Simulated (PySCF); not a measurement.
H₄Al₂F₄N₂, singlet, at a GFN2-xTB geometry (such geometries of metal compounds can be far from the true shape).

Input for PySCF:
```python
from pyscf import gto, scf, dft

mol = gto.M(
    atom='''
Al    1.339603   -0.037544   -0.022902
Al   -1.339603    0.037544    0.022902
N     0.038978    1.403019   -0.020033
H     0.041657    2.001721   -0.844829
H     0.070192    2.024234    0.787344
F     2.126853   -0.038813    1.419935
F     2.075949   -0.078974   -1.491787
N    -0.038978   -1.403019    0.020033
H    -0.070192   -2.024234   -0.787344
H    -0.041657   -2.001721    0.844829
F    -2.075949    0.078974    1.491787
F    -2.126853    0.038813   -1.419935
''',
    basis='sto-3g',
    charge=0,
    spin=0,
    verbose=4,
)

mf = dft.RKS(mol)
mf.xc = 'camb3lyp'
mf.kernel()
```

Predict the HOMO-LUMO gap from CAMB3LYP/STO-3G (PySCF).

13.65 eV

What total energy does CAMB3LYP/STO-3G give?

-983.1541 Eh

Give the nuclear repulsion energy at the level CAMB3LYP/STO-3G.

581.3283 Eh

Predict the HOMO energy from CAMB3LYP/STO-3G.

-5.06 eV

Give the Mulliken (on the basis functions themselves) charges in atom order at the level CAMB3LYP/STO-3G.

Al1 0.92, Al2 0.92, N3 -0.62, H4 0.18, H5 0.18, F6 -0.33, F7 -0.33, N8 -0.62, H9 0.18, H10 0.18, F11 -0.33, F12 -0.33
